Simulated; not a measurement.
`OC[CH2][SnH3]` + `CSS` → `CS[S][SnH3]` + `CCO`  (ligand exchange at the Sn–C bond)

Calculated with an electronic-structure code (gas phase, PBE0-D4/def2-TZVP geometries, no zero-point term in ΔE). CCSD(T)/CBS is the MP2 limit (def2-TZVPP, def2-QZVPP) plus CCSD(T) − MP2 in def2-TZVPP, frozen cores. DFT in def2-TZVPP. Elements past krypton have def2 core potentials. For Sn outer-core shells are correlated without core-valence functions, which leaves a few kJ/mol of doubt a bond. Each species was taken in one conformer, which may not be the lowest.

| level | ΔE (kcal/mol) |
| --- | --- |
| PBE-D4 | -21.1 |
| r2SCAN-D4 | -21.3 |
| PBE0-D4 | -21.1 |
| ωB97X-V | -20.0 |
| PBE | -20.5 |
| SCS-MP2/def2-TZVPP | -19.5 |
| CCSD(T)/def2-TZVPP | -19.0 |
| CCSD/CBS(def2) | -20.1 |

Task: What does CCSD(T)/CBS give? (An estimate is asked.)

Result: The calculation gave: -20.3 kcal/mol. The listed levels differ from it by -0.8, -1.0, -0.8, 0.3, -0.2, 0.8, 1.3, 0.2 kcal/mol.

Largest T1 diagnostic among the species: 0.013.

The D4 term adds −0.9 kcal/mol with B3LYP and −0.5 kcal/mol with PBE0; it sums over pairs of atoms, weighted by their polarisabilities, and B3LYP, whose exchange is more repulsive, gets the larger term. In def2-TZVPP, CCSD(T) changes the Hartree–Fock value by +2.7 kcal/mol (the triples alone add −0.2 kcal/mol) and MP2 changes it by +2.0 kcal/mol.

B3LYP here is the variant with VWN-RPA as its local correlation; programs differ in this.

CCSD(T)/CBS has its own doubt, a few kJ/mol and more with outer-core shells, so smaller differences from it don't rank the levels.

Wall-clock times of runs on species here (7 to 12 atoms): PBE-D4/def2-TZVPP single point (4 runs), 1.9 to 2.9 s each; r2SCAN-D4/def2-TZVPP single point (4 runs), 3.2 to 4.8 s each; PBE0-D4/def2-TZVP relaxation (4 runs), 13 to 35 s each; CCSD(T)/def2-TZVPP single point (4 runs), 23 s to 2.9 min each. They ran on 2 to 4 threads of Arm Neoverse V2 or Intel Xeon Platinum 8259CL (where recorded). Some hosts were shared, and the program was a development build.
